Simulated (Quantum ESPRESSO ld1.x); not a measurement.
Values are calculated unless marked as measured or tabulated.
One sound ld1.x (Quantum ESPRESSO 7.5) input for the uranium ion U2+ gives E = -27964.442 hartree in 28 iterations:

```
 &input
    zed=92.0,
    iswitch=1,
    rel=1,
    dft='PW',
    config='[Rn] 5f4',
    verbosity='high',
    prefix='ld1',
    max_out_wfc=37,
    file_charge='ld1.rho',
 /
```

Changed or added lines, one case at a time, and what came of them:

- config='[Rn] 5f4 7s3': refused. The program stops in el_config with "wrong occupancy:3": an s shell holds at most 2 electrons.
- config='[Rn] 5f': refused. The program stops in el_config with "no occupancy field?": each term needs its occupation.
- tr2=1e-30: usable despite the warning. The threshold lies below the rounding noise, so the cycle runs to its limit and warns, but the energy differs from the sound run by less than 1e-5 hartree.
- config='[Yb] 5f4': refused. The program stops in el_config with "wrong core: Yb": the cores known are He, Ne, Ar, Kr, Xe, Hg and Rn.
- rel=4: refused. The program stops in ld1_readin with "wrong rel": rel takes 0, 1 or 2.
- tr2=1e-3: inaccurate. The cycle stops early, after 7 iterations, and the energy is off by +0.2587 hartree against the sound run.
- config='[Rn] 5f4 5g1': refused. The program stops in el_config with "l not found:G": the config string knows s, p, d and f alone.
